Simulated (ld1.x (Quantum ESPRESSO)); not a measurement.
Before and after: TM potential for Th (Z = 90)

Th (Z = 90), norm-conserving Troullier–Martins (Kleinman–Bylander form), made with ld1.x (Quantum ESPRESSO) 7.5 (PBE, fully relativistic). Core [Rn], reference 5f0 6d2 7s2 7p0. Waves: 7s (bound): rc 2.90 bohr; 7p (bound, empty): rc 3.70 bohr; 6d (bound): rc 4.10 bohr; 5f (bound, empty): rc 1.50 bohr. Local part: all-electron potential smoothed inside 1.20 bohr (lloc = -1). Core correction: a·sin(br)/r model core inside 1.20 bohr.

Open shells are filled in proportion to 2j + 1 (rel_dist='average').

All-electron outer shells of the reference configuration (PBE, scalar-relativistic, ld1.x):

| shell | level (eV) | outermost node (bohr) | outermost maximum (bohr) |
| --- | --- | --- | --- |
| 6s | -45.89 | 0.81 | 1.42 |
| 6p | -23.33 | 0.93 | 1.67 |
| 7s | -4.41 | 1.82 | 3.53 |
| 5f | -3.80 | 0.46 | 1.15 |
| 6d | -3.08 | 1.13 | 2.43 |
| 7p | -1.25 | 2.27 | 4.89 |

Change: scalar-relativistic.

Cutoffs: the cutoffs (Ry, on a coarse ladder) from which the occupation-weighted sum of valence levels, in a spherical-Bessel basis at the reference potential, stays within 10 and 1 mRy of its value at 400 Ry; they do not see the model core or the augmentation charge, which bear on the density cutoff. Errors are all-electron minus pseudo energies relative to the spin-unpolarised reference configuration.

Task: How do hardness, ghosts and transferability respond?

Result: The potential gets neither clearly harder nor softer (8 Ry and 18 Ry → 8 Ry and 18 Ry); both files keep a bound ghost (d, p, s); of the 6 tests that both files solve, the error grows in 3 and shrinks in 0 by more than 15 % and 0.3 meV (median size 25.2 → 27.2 meV).

| quantity | base | changed |
| --- | --- | --- |
| cutoff, loose | 8 Ry | 8 Ry |
| cutoff, tight | 18 Ry | 18 Ry |
| loose cutoff by channel (10 mRy a level) | s 8 Ry, d 8 Ry | s 6 Ry, d 8 Ry |
| bound ghosts | s, p1/2, p3/2, d5/2, d3/2 | s, p, d |
| tests counted (converged, no solver errors) | 6 of 7 | 6 of 7 |
| error for 5f0 6d2 7s1 7p0, meV [ΔE 6.89 eV] | -5.4 | -7.3 |
| error for 5f0 6d2 7s0 7p0, meV [ΔE 19.07 eV] | -56 | -60 |
| error for 5f0 6d3 7s1 7p0, meV [ΔE 1.42 → 1.42 eV] | -21 | -25 |
| error for 5f0 6d1 7s2 7p0, meV [ΔE 6.19 → 6.20 eV] | -24 | -22 |
| error for 5f1 6d1 7s2 7p0, meV [ΔE 0.35 → 0.18 eV] | -395 | -456 |
| error for 5f0 6d2 7s0 7p2, meV [ΔE 6.54 → 6.69 eV] | -26 | -29 |
| s: phases at 4.46 bohr within 0.05 rad from the reference energy up to (Ry; the scan ends near 5) | 0.5 | 0.5 |

Base: The cutoffs count occupied waves only; the empty 5f level needs 90 Ry at the loose tolerance. Tests not counted: 5f0 6d1 7s0 7p0 (solver errors, printed error -5.0 eV). Changed file: The cutoffs count occupied waves only; the empty 5f level needs 90 Ry at the loose tolerance. Tests not counted: 5f0 6d1 7s0 7p0 (solver errors, printed error -4.4 eV). A true bound ghost makes a file unfit for plane-wave use even where its test errors are small: the radial tests pick states by their node count and pass the ghost by. Where a test does run into it, the solver fails or the error is huge.

Cost: of two timed runs behind this, the shorter took 2.4 s of wall time and the longer 3.4 s, on one thread (processor not recorded).
